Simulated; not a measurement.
Reactions of ClH$_{5}$OSSi$_{2}$, SMILES `O[Si]([SiH3])(S)Cl`.

Calculated with an electronic-structure code (gas phase, PBE0-D4/def2-TZVP geometries, no zero-point term in ΔE). CBS: MP2 limit from def2 TZ/QZ plus the TZ coupled-cluster correction, frozen cores. This one scheme is used for every species. Functionals use def2-TZVPP. B3LYP here is the variant with VWN-RPA as its local correlation; programs differ in this. def2 core potentials past Kr. For Br, In, Sn outer-core shells are correlated without core-valence functions, which leaves a few kJ/mol of doubt a bond. Scalar relativity is left out up to krypton. One conformer a species, not always the lowest.

| reaction | B3LYP-D4 (kcal/mol) | CCSD(T)/CBS(def2) (kcal/mol) |
| --- | --- | --- |
| `O[Si]([SiH3])(S)Cl` + HBr → `O[Si]([SiH3])(Cl)Br` + H₂S | -8.6 | -9.1 |
| `O[Si]([SiH3])(S)Cl` → `[SiH3]O[SiH](S)Cl` | -24.1 | -24.7 |
| `O[Si]([SiH3])(S)Cl` + HCl → `O[Si]([SiH3])(Cl)Cl` + H₂S | -9.8 | -9.5 |
| `O[Si]([SiH3])(S)Cl` + `[CH3][SnH2][SiH3]` → `O[SiH]([SiH3])S` + `[CH3][SnH2][SiH2]Cl` | 5.5 | 5.0 |
| `O[Si]([SiH3])(S)Cl` → `O[SiH](S)Cl` + `[SiH2]` | 56.3 | 56.2 |
| `O[Si]([SiH3])(S)Cl` + `OB(F)[SiH3]` → `OB(F)[SiH2][SiH3]` + `O[SiH](S)Cl` | -1.5 | -2.4 |
| `O[Si]([SiH3])(S)Cl` + `[CH3][In]([SH])[SH]` → `C[Si](O)([SiH3])S` + `[SH][In]([SH])[Cl]` | -6.9 | -6.3 |
| `O[Si]([SiH3])(S)Cl` + `BC(C)(F)[SiH3]` → `C[Si](O)(S)Cl` + `BC(F)([SiH3])[SiH3]` | -14.4 | -15.1 |
| `O[Si]([SiH3])(S)Cl` + CH₄ → `C[Si](O)([SiH3])Cl` + H₂S | 16.1 | 15.5 |
| `O[Si]([SiH3])(S)Cl` → `O[SiH2][SiH](S)Cl` | 5.5 | 5.5 |

Largest T1 diagnostic: 0.014, for `[SiH2]`.

Wall times of runs on species here (2 to 13 atoms): PBE0-D4/def2-TZVPP single point (23 runs), 0.2 to 13 s each; PBE0-D4/def2-TZVP vibrational analysis (16 runs), 0.9 s to 4.7 min each. They ran on 2 to 4 threads of various AMD EPYC, Arm Neoverse and Intel Xeon processors (where recorded). Some hosts were shared with other jobs. The program was a development build.
